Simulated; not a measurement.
Reactions of C₃H₃F₃O₂, SMILES `COC(=O)C(F)(F)F`.

Isolated molecules relaxed with PBE0-D4/def2-TZVP; ΔE leaves out vibrations. CCSD(T)/CBS adds triple-zeta CCSD(T) − MP2 to the extrapolated MP2 energy (def2 sets, frozen cores). This one scheme is used for every species. DFT in def2-TZVPP. One conformer a species, not always the lowest.

```json
{"reaction": "`COC(=O)C(F)(F)F` + `C#CO` → `C#COC(=O)OC` + `FC(F)F`", "MP2/CBS(def2) (kJ/mol)": "-22", "PBE-D4 (kJ/mol)": "-18", "PBE0-D4 (kJ/mol)": "-21", "ωB97M-V (kJ/mol)": "-18", "CCSD(T)/CBS(def2) (kJ/mol)": "-19"}
{"reaction": "`COC(=O)C(F)(F)F` + `CC=O` → `O=CCC(=O)C(F)(F)F` + CH₃OH", "MP2/CBS(def2) (kJ/mol)": "59", "PBE-D4 (kJ/mol)": "70", "PBE0-D4 (kJ/mol)": "68", "ωB97M-V (kJ/mol)": "65", "CCSD(T)/CBS(def2) (kJ/mol)": "58"}
{"reaction": "`COC(=O)C(F)(F)F` + `N=CCCl` → `CC(=N)CCl` + `O=C(O)C(F)(F)F`", "MP2/CBS(def2) (kJ/mol)": "-65", "PBE-D4 (kJ/mol)": "-58", "PBE0-D4 (kJ/mol)": "-61", "ωB97M-V (kJ/mol)": "-59", "CCSD(T)/CBS(def2) (kJ/mol)": "-59"}
{"reaction": "`COC(=O)C(F)(F)F` + `CCO` → `COC(=O)CCO` + `FC(F)F`", "MP2/CBS(def2) (kJ/mol)": "-50", "PBE-D4 (kJ/mol)": "-42", "PBE0-D4 (kJ/mol)": "-46", "ωB97M-V (kJ/mol)": "-44", "CCSD(T)/CBS(def2) (kJ/mol)": "-48"}
{"reaction": "`COC(=O)C(F)(F)F` + `O[Si]1(Cl)CO1` → `CO[Si]1(Cl)CO1` + `O=C(O)C(F)(F)F`", "MP2/CBS(def2) (kJ/mol)": "20", "PBE-D4 (kJ/mol)": "16", "PBE0-D4 (kJ/mol)": "16", "ωB97M-V (kJ/mol)": "17", "CCSD(T)/CBS(def2) (kJ/mol)": "19"}
{"reaction": "`COC(=O)C(F)(F)F` + HCl → `O=C(Cl)C(F)(F)F` + CH₃OH", "MP2/CBS(def2) (kJ/mol)": "65", "PBE-D4 (kJ/mol)": "59", "PBE0-D4 (kJ/mol)": "67", "ωB97M-V (kJ/mol)": "71", "CCSD(T)/CBS(def2) (kJ/mol)": "68"}
```

Largest T1 diagnostic: 0.014, for `C#COC(=O)OC`.

Wall-clock times of runs on species here (2 to 15 atoms): PBE-D4/def2-TZVPP single point (16 runs), 0.25 to 12 s each on 2 to 4 threads, plus one NVIDIA H100 GPU for 3 of the runs; PBE0-D4/def2-TZVP vibrational analysis (13 runs), 1.5 s to 2.3 min each on 2 to 4 threads, plus one NVIDIA H100 GPU for 3 of the runs. They ran on various AMD EPYC, Arm Neoverse and Intel Xeon processors (where recorded). Some hosts and some GPUs were shared, so the times are rough. The program was a development build.
